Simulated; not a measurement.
Species: Pu36+. Configuration: [Kr] 4d10 4f12.

Method: scalar-relativistic Kohn-Sham, exchange-only LDA, spin-polarised, spherical densities, point nucleus; open shells are filled with parallel spins first (spin-orbit coupling, left out, can overturn this in heavy ions); computed with a radial shooting solver on a logarithmic mesh with Libxc functionals.

Energy parts (Ry):
total: -57771.1445
kinetic: 68899.2229
electron-nucleus: -141761.3557
Hartree: 15932.0083
exchange: -841.0200

Orbitals (lengths in bohr, moments of r in powers of bohr):
| orbital | occ. | eigenvalue (Ry) | <1/r> | <r> | <r^4> |
|---|---|---|---|---|---|
| 1s down | 1 | -9081.063 | 128.0 | 0.01321 | 1.740e-07 |
| 1s up | 1 | -9081.062 | 128.0 | 0.01321 | 1.740e-07 |
| 2s up | 1 | -1784.355 | 30.16 | 0.05543 | 0.00002356 |
| 2s down | 1 | -1784.342 | 30.16 | 0.05543 | 0.00002356 |
| 2p up | 3 | -1486.055 | 24.83 | 0.05198 | 0.00002196 |
| 2p down | 3 | -1486.044 | 24.83 | 0.05198 | 0.00002196 |
| 3s up | 1 | -518.2911 | 11.11 | 0.1429 | 0.0008241 |
| 3s down | 1 | -518.0859 | 11.11 | 0.1428 | 0.0008234 |
| 3p up | 3 | -435.8647 | 9.621 | 0.1475 | 0.0009968 |
| 3p down | 3 | -435.6476 | 9.624 | 0.1475 | 0.0009958 |
| 3d up | 5 | -367.2951 | 8.908 | 0.1342 | 0.0007668 |
| 3d down | 5 | -367.1221 | 8.910 | 0.1342 | 0.0007656 |
| 4s up | 1 | -194.3907 | 4.944 | 0.3041 | 0.01538 |
| 4s down | 1 | -194.0939 | 4.942 | 0.3042 | 0.01540 |
| 4p up | 3 | -166.8295 | 4.350 | 0.3261 | 0.02083 |
| 4p down | 3 | -166.5524 | 4.347 | 0.3263 | 0.02087 |
| 4d up | 5 | -140.3954 | 3.971 | 0.3333 | 0.02422 |
| 4d down | 5 | -140.1232 | 3.968 | 0.3335 | 0.02428 |
| 4f up | 7 | -113.3059 | 3.675 | 0.3181 | 0.02231 |
| 4f down | 5 | -112.9987 | 3.672 | 0.3184 | 0.02242 |
| 5s up | 0 | -97.92337 | 2.548 | 0.5680 | 0.1739 |
| 5s down | 0 | -97.77852 | 2.546 | 0.5684 | 0.1745 |
| 5p up | 0 | -87.20436 | 2.302 | 0.6108 | 0.2353 |
| 5p down | 0 | -87.07614 | 2.300 | 0.6113 | 0.2361 |

The highest occupied level is 4f down at -1537.4 eV. Spin moment in Bohr magnetons: 2.

Cost: the calculation behind this needed 0.22 s (wall time) on one thread (processor not recorded).
